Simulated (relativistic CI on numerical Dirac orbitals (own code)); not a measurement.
## Bh27+: q coefficients and field-shift factors

These numbers are calculated, not measured: Dirac-Coulomb-Breit CI, orbitals from a KLI potential per configuration, derivatives by finite differences, unscaled Slater integrals, QED left out (own radial code, finite nucleus).

CI space (outside the closed core [Xe] 4f14): 5d10 5f 6s, 5d10 5f2, 5d10 6s2, 5d10 5f 6p, 5d10 6s 6p, 5d10 5f 6d, 5d9 5f2 6s, 5d10 6p2. Levels of other configurations are missing.

With x = (α/α₀)² − 1 an excitation energy changes as ω = ω₀ + qx; K = 2q/ω₀ is the relative enhancement. Terms are leading LS components, so labels can repeat. The field-shift factor is F = δν/δ⟨r²⟩ for the transition from the lowest level.

Lowest level 5d10 5f2 3H_4.

| Level | ω₀ (cm⁻¹) | q (cm⁻¹) | K | F (GHz/fm²) |
| --- | --- | --- | --- | --- |
| 5d10 5f2 3F_2 | 15667 | 266.1 | 0.034 | 4.76 |
| 5d10 5f 6s 3F°_2 | 39661 | -1.132e+06 | -57.1 | 6470 |
| 5d10 5f 6s 3F°_3 | 45124 | -1.127e+06 | -50 | 6450 |
| 5d10 5f2 3H_5 | 46230 | 40920 | 1.77 | 21.7 |
| 5d10 5f2 1G_4 | 54720 | 38920 | 1.42 | 24.8 |
| 5d10 5f2 3F_3 | 55523 | 40220 | 1.45 | 24.1 |
| 5d10 5f2 3P_0 | 56590 | -224000 | -7.91 | 876 |
| 5d10 5f2 3H_6 | 73566 | 48980 | 1.33 | 28.9 |
| 5d10 5f2 3P_2 | 78496 | 38510 | 0.981 | 27.6 |
| 5d10 5f 6s 3F°_4 | 88808 | -1.091e+06 | -24.6 | 6490 |
| 5d10 6s2 1S_0 | 88874 | -1.96e+06 | -44.1 | 11600 |
| 5d10 5f2 3P_1 | 89538 | 39130 | 0.874 | 30.8 |
| 5d10 5f 6s 1F°_3 | 99117 | -1.083e+06 | -21.8 | 6440 |
| 5d10 5f2 3F_4 | 104951 | 81200 | 1.55 | 46.3 |
| 5d10 5f2 1I_6 | 108210 | 71990 | 1.33 | 42.6 |
| 5d10 5f2 3P_2 | 130666 | 78460 | 1.2 | 51.3 |
| 5d10 5f2 1S_0 | 182845 | -14830 | -0.162 | 493 |
| 5d10 5f 6p 3G_3 | 388838 | -1.03e+06 | -5.3 | 1330 |
| 5d10 5f 6p 3F_2 | 400890 | -1.016e+06 | -5.07 | 1310 |
| 5d10 6s 6p 3P°_0 | 406537 | -2.176e+06 | -10.7 | 7820 |
| 5d10 6s 6p 3P°_1 | 437416 | -2.164e+06 | -9.89 | 7790 |
| 5d10 5f 6p 3D_3 | 443031 | -982900 | -4.44 | 1350 |
| 5d10 5f 6p 3G_4 | 449257 | -977500 | -4.35 | 1330 |

At this charge transitions that keep the count of f electrons are usually good to a few per cent. Terms inside the open d or f shell come out 10 to 20 % too wide with unscaled integrals. Levels that differ in their count of f electrons can be misplaced by several ten thousand cm⁻¹, since the correlation energy of f electrons is missing or only estimated; rates across such gaps can be off by orders of magnitude.
